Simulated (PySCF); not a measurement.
A species of formula C7H11NSi2 has this rotational fingerprint, computed with PBE0/pcSseg-1 in PySCF (dipole) on a GFN2-xTB geometry, gas phase:

```
Rotational constants : A = 1509, B = 552.1, C = 459.3 MHz
Dipole components    : |μa| = 2.32 D, |μb| = 2.32 D, |μc| = 2.09 D
Inertial defect      : -150.09 u·Å²
κ                    : -0.82
```

Question: Which structure is it? (One computed conformer of each.)
A. `[CH:1]#[C:2][SiH2:3][C:4]#[C:5][SiH2:6][C@@H:7]1[CH2:8][C@H:9]1[NH2:10]` with C5–Si6–C7–C8 -113°, C8–C9–N10–H 155° and 35°
B. `[CH2:1]=[CH:2][SiH2:3][C:4]#[C:5][Si@H:6]([C:7]#[N:8])[CH2:9][CH3:10]` with C1–C2–Si3–C4 117°, C5–Si6–C9–C10 59°
C. `[CH2:1]=[CH:2][CH2:3][CH2:4][C:5]#[C:6][SiH2:7][SiH2:8][C:9]#[N:10]` with C1–C2–C3–C4 113°, C2–C3–C4–C5 -61°, C6–Si7–Si8–C9 -59°
D. `[CH3:1][C:2]1=[CH:3][Si@H:4]([C:5]#[N:6])[CH:7]=[CH:8][CH2:9][SiH2:10]1` with C2–C3–Si4–C5 154°, C3–Si4–C7–C8 -61°, C7–C8–C9–Si10 75°, C8–C9–Si10–C2 -67°
E. `[CH:1]#[C:2][SiH2:3][Si@H:4]1[CH2:5][C@H:6]([CH2:7][C:8]#[N:9])[CH2:10]1` with C2–Si3–Si4–C5 -42°, C5–C6–C7–C8 179°, Si3–Si4–C5–C6 95°, Si4–C5–C6–C7 141°, C5–C6–C10–Si4 -18°, Si3–Si4–C10–C6 -96°

Answer: E. It is C#C[SiH2][Si@H]1C[C@H](CC#N)C1, an asymmetric top, point group C1. The candidates at the same level (rigid rotor, commonest isotopes):

```tsv
SMILES	A (MHz)	B (MHz)	C (MHz)	μa (D)	μb (D)	μc (D)	Δ (u·Å²)	point group	rotor
C=C[SiH2]C#C[Si@H](C#N)CC	1396	395.0	368.4	2.19	2.58	2.56	-269.91	C1	near-prolate asymmetric top
CC1=C[Si@H](C#N)C=CC[SiH2]1	1430	723.5	513.5	4.89	0.97	0.65	-67.86	C1	asymmetric top
C#C[SiH2][Si@H]1C[C@H](CC#N)C1	1509	552.1	459.3	2.32	2.32	2.09	-150.09	C1	asymmetric top
C#C[SiH2]C#C[SiH2][C@@H]1C[C@H]1N	1990	297.5	281.1	0.34	1.09	0.07	-154.59	C1	near-prolate asymmetric top
C=CCCC#C[SiH2][SiH2]C#N	1155	622.4	467.6	0.86	2.57	2.12	-168.71	C1	asymmetric top
```

`CC1=C[Si@H](C#N)C=CC[SiH2]1` has B 31 % too high; `C=CCCC#C[SiH2][SiH2]C#N` has A 23 % too low; `C#C[SiH2]C#C[SiH2][C@@H]1C[C@H]1N` has B 46 % too low; `C=C[SiH2]C#C[Si@H](C#N)CC` has B 28 % too low. No structure here is proved a minimum.

Run times: 5 timed runs behind this (PBE0/pcSseg-1 NMR shielding; inputs of 21 atoms) took 63 s to 1.8 min of wall time each (median 69 s), on one thread of various Arm Neoverse processors. The hosts were shared with other jobs.
